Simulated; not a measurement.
`C[SiH](F)[O][AlH2]` + `C=CF` → `C[SiH](F)F` + `C=C[O][AlH2]`  (formal exchange of groups at the Si–O bond)

Calculated with an electronic-structure code (gas phase, PBE0-D4/def2-TZVP geometries, no zero-point term in ΔE). CCSD(T)/CBS adds triple-zeta CCSD(T) − MP2 to the extrapolated MP2 energy (def2 sets, frozen cores). Functionals use def2-TZVPP. B3LYP here is the variant with VWN-RPA as its local correlation; programs differ in this. One conformer a species, not always the lowest.

Problem. Is it downhill or uphill in electronic energy at CCSD(T)/CBS, and by how much? (Best estimate.)

Solution. The calculation gave: Downhill: ΔE = -28.4 kJ/mol.

Problem. What do these levels give: PBE-D4, r2SCAN-D4, ωB97M-V, B2PLYP, r2SCAN, B3LYP, HF/def2-TZVPP, MP2/def2-TZVPP, CCSD/def2-TZVPP, MP2/def2-QZVPP, SCS-MP2/def2-QZVPP, HF/CBS(def2)? (Best estimate.)

Solution. The program gave: PBE-D4 -29.9, r2SCAN-D4 -28.1, ωB97M-V -25.8, B2PLYP -29.1, r2SCAN -28.5, B3LYP -28.5, HF/def2-TZVPP -22.5, MP2/def2-TZVPP -31.7, CCSD/def2-TZVPP -26.3, MP2/def2-QZVPP -32.5, SCS-MP2/def2-QZVPP -29.7, HF/CBS(def2) -22.8 kJ/mol.

Largest T1 diagnostic among the species: 0.013.

In def2-TZVPP, CCSD(T) changes the Hartree–Fock value by −4.8 kJ/mol (the triples alone add −0.9 kJ/mol) and MP2 changes it by −9.2 kJ/mol.

Wall times of runs on species here (6 to 11 atoms): PBE-D4/def2-TZVPP single point (4 runs), 1.1 to 2.8 s each on 2 to 4 threads; PBE0-D4/def2-TZVP vibrational analysis (3 runs), 30 s to 2.1 min each on 2 threads. They ran on various AMD EPYC and Arm Neoverse processors (where recorded). Some hosts were shared, so the times are rough. The program was a development build.
